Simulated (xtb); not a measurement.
xtb input (GFN2-xTB):

```bash
xtb mol.xyz --gfn 2 --sp --chrg -1 --uhf 0
```
mol.xyz:
```
3

Zr     0.16914683    -0.11984310     0.24852406
O      0.97253443    -0.02875782    -1.29127889
F     -1.61623875     0.55819851     0.04325205
```

End of the output:

```
         :::::::::::::::::::::::::::::::::::::::::::::::::::::
         ::                     SUMMARY                     ::
         :::::::::::::::::::::::::::::::::::::::::::::::::::::
         :: total energy             -10.541653948463 Eh    ::
         :: gradient norm              0.031623847534 Eh/a0 ::
         :: HOMO-LUMO gap              0.593247506086 eV    ::
         ::.................................................::
         :: SCC energy               -10.578921608560 Eh    ::
         :: -> isotropic ES            0.197541606000 Eh    ::
         :: -> anisotropic ES          0.011215657716 Eh    ::
         :: -> anisotropic XC         -0.014553719350 Eh    ::
         :: -> dispersion             -0.001279348474 Eh    ::
         :: repulsion energy           0.037267660097 Eh    ::
         :: add. restraining           0.000000000000 Eh    ::
         :: total charge              -1.000000000000 e     ::
         :::::::::::::::::::::::::::::::::::::::::::::::::::::

           -------------------------------------------------
          |                Property Printout                |
           -------------------------------------------------

    * Orbital Energies and Occupations

         #    Occupation            Energy/Eh            Energy/eV
      -------------------------------------------------------------
         1        2.0000           -0.5788801             -15.7521
         2        2.0000           -0.4168068             -11.3419
         3        2.0000           -0.2561462              -6.9701
         4        2.0000           -0.2472555              -6.7282
         5        2.0000           -0.2429758              -6.6117
         6        2.0000           -0.1779308              -4.8417
         7        2.0000           -0.1692575              -4.6057
         8        2.0000           -0.1637030              -4.4546
         9        2.0000           -0.0715313              -1.9465 (HOMO)
        10        0.0000           -0.0497299              -1.3532 (LUMO)
Note: The following floating-point exceptions are signalling: IEEE_DENORMAL
normal termination of xtb
        11                         -0.0321811              -0.8757
        12                         -0.0277447              -0.7550
        13                          0.0242539               0.6600
        14                          0.1389967               3.7823
        15                          0.2246010               6.1117
        16                          0.5468201              14.8797
        17                          0.6369710              17.3329
      -------------------------------------------------------------
                  HL-Gap            0.0218014 Eh            0.5932 eV
             Fermi-level           -0.0606306 Eh           -1.6498 eV

     #   Z          covCN         q      C6AA      α(0)
     1  40 Zr       1.343     0.035   531.905    52.822
     2   8 O        0.702    -0.596    26.097     6.845
     3   9 F        0.641    -0.440    14.066     4.426

 Mol. C6AA /au·bohr⁶  :        969.371334
 Mol. C8AA /au·bohr⁸  :     109772.563474
 Mol. α(0) /au        :         64.092646

Wiberg/Mayer (AO) data.
largest (>0.10) Wiberg bond orders for each atom

 ---------------------------------------------------------------------------
     #   Z sym  total        # sym  WBO       # sym  WBO       # sym  WBO
 ---------------------------------------------------------------------------
     1  40 Zr   3.149 --     2 O    2.207     3 F    0.942
     2   8 O    2.254 --     1 Zr   2.207
     3   9 F    0.989 --     1 Zr   0.942
 ---------------------------------------------------------------------------

Topologies differ in total number of bonds
Writing topology from bond orders to xtbtopo.mol

molecular dipole:
                 x           y           z       tot (Debye)
 q only:        0.260      -0.440       1.434
   full:        0.267      -0.781       2.832       7.499
molecular quadrupole (traceless):
                xx          xy          yy          xz          yz          zz
 q only:       -4.096       2.211       4.337       4.180      -0.181      -0.242
  q+dip:       -4.967       2.131       3.739       4.615      -0.884       1.228
   full:       -4.716       1.123       2.911       6.308      -1.971       1.805

           -------------------------------------------------
          | TOTAL ENERGY              -10.541653948463 Eh   |
          | GRADIENT NORM               0.031623847534 Eh/α |
          | HOMO-LUMO GAP               0.593247506086 eV   |
           -------------------------------------------------

------------------------------------------------------------------------
------------------------------------------------------------------------
 total:
 SCF:
```

This state (charge -1, singlet) is run at the relaxed geometry of the species with charge 0 and multiplicity 2.
